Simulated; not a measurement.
Reactions of C2H2Cl3F3OSn, SMILES `FC(F)(F)C[O][Sn]([Cl])([Cl])[Cl]`.

Isolated molecules relaxed with PBE0-D4/def2-TZVP; ΔE leaves out vibrations. CCSD(T)/CBS is the MP2 limit (def2-TZVPP, def2-QZVPP) plus CCSD(T) − MP2 in def2-TZVPP, frozen cores. This one scheme is used for every species, atoms too. For atomizations the MP2-based limit and the directly extrapolated one differ by several kJ/mol either way, and by 10 to 25 for some Ge, Se and Sn compounds, so smaller differences from it don't rank the levels. DFT in def2-TZVPP. No spin–orbit coupling; open shells (•) take unrestricted orbitals. Spin–orbit coupling would lower the free atoms: a little for C, Cl, F, O; strongly for Sn. def2 core potentials past Kr. Bonds to Sn are less sure, by a few kJ/mol each and by 10 to 20 or more in all where they break to atoms, as the def2 sets lack core-valence functions. Each species was taken in one conformer, which may not be the lowest.

```tsv
reaction	PBE-D4 (kJ/mol)	CCSD(T)/CBS(def2) (kJ/mol)
`FC(F)(F)C[O][Sn]([Cl])([Cl])[Cl]` + HCl → tin tetrachloride + `OCC(F)(F)F`	-70	-63
`FC(F)(F)C[O][Sn]([Cl])([Cl])[Cl]` + H₂S → `[SH][Sn]([Cl])([Cl])[Cl]` + `OCC(F)(F)F`	-58	-47
`FC(F)(F)C[O][Sn]([Cl])([Cl])[Cl]` + `BC(C)(C)C` → `C[C](C)(C)[Sn]([Cl])([Cl])[Cl]` + `BOCC(F)(F)F`	-156	-152
`FC(F)(F)C[O][Sn]([Cl])([Cl])[Cl]` + H₂ → `C[O][Sn]([Cl])([Cl])[Cl]` + trifluoromethane	-41	-39
`FC(F)(F)C[O][Sn]([Cl])([Cl])[Cl]` + CH₃NH₂ → `CNC(F)(F)F` + `C[O][Sn]([Cl])([Cl])[Cl]`	-16	-10
`FC(F)(F)C[O][Sn]([Cl])([Cl])[Cl]` + acetonitrile → `N#[C][Sn]([Cl])([Cl])[Cl]` + `COCC(F)(F)F`	99	97
`FC(F)(F)C[O][Sn]([Cl])([Cl])[Cl]` + `ClBCl` → tin tetrachloride + `FC(F)(F)COBCl`	-110	-110
`FC(F)(F)C[O][Sn]([Cl])([Cl])[Cl]` + `OB(F)F` → `FB(F)OC(F)(F)F` + `C[O][Sn]([Cl])([Cl])[Cl]`	29	35
`FC(F)(F)C[O][Sn]([Cl])([Cl])[Cl]` → 2 C• + 3 Cl• + 3 F• + 2 H• + O• + Sn•	4553	4405
`FC(F)(F)C[O][Sn]([Cl])([Cl])[Cl]` + NH₃ → `[NH2][Sn]([Cl])([Cl])[Cl]` + `OCC(F)(F)F`	4	9
```

Largest T1 diagnostic: 0.013, for `BOCC(F)(F)F`.

Wall times of runs on species here (2 to 17 atoms): PBE-D4/def2-TZVPP single point (23 runs), 0.1 to 7.5 s each on 2 to 4 threads, plus one NVIDIA H100 GPU for 3 of the runs; PBE0-D4/def2-TZVP vibrational analysis (20 runs), 0.15 s to 8.9 min each on 2 to 4 threads, plus one NVIDIA H100 GPU for one of the runs. They ran on various AMD EPYC, Arm Neoverse and Intel Xeon processors (where recorded). Some hosts and some GPUs were shared, and the program was a development build.
